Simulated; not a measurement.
Trend from Fe to Hs: ionisation energy by Delta-SCF between NIST ground configurations, and size. Calculated with a radial shooting solver on a logarithmic mesh with Libxc functionals: scalar-relativistic Kohn-Sham, PBE, spin-unpolarised, spherical densities, point nucleus.

species      configuration  configuration of the ion  IE (eV)  NIST (eV)       kind  -e(HOMO) (eV)  outermost  <r> outermost (bohr)
Fe            [Ar] 3d6 4s2              [Ar] 3d6 4s1    8.729      7.902       exp.     5.292 (4s)         4s                  2.99
Ru            [Kr] 4d7 5s1                  [Kr] 4d7    7.292      7.361       exp.     4.240 (5s)         5s                  3.39
Os       [Xe] 4f14 5d6 6s2         [Xe] 4f14 5d6 6s1    9.577      8.438       exp.     6.147 (6s)         6s                  2.98
Hs       [Rn] 5f14 6d6 7s2         [Rn] 5f14 6d5 7s2    9.483        7.6  semi-emp.     5.122 (6d)         7s                  2.77

Reference values: NIST Atomic Spectra Database (exp. = measured, semi-emp. = semi-empirical, theory = theoretical value adopted there). Spin polarisation and multiplet splitting are left out, so open shells lie too high by an amount that depends on their filling. Spin-orbit splitting is averaged out at the scalar-relativistic level.

Beside tabulated values, note that spin-unpolarised runs miss the spin-polarisation part of the exchange energy of open shells, and scalar-relativistic runs lack spin-orbit coupling.

Time and hardware: 8 timed runs behind this took 0.08 to 0.22 s of wall time each (median 0.14 s), on one thread (processor not recorded).
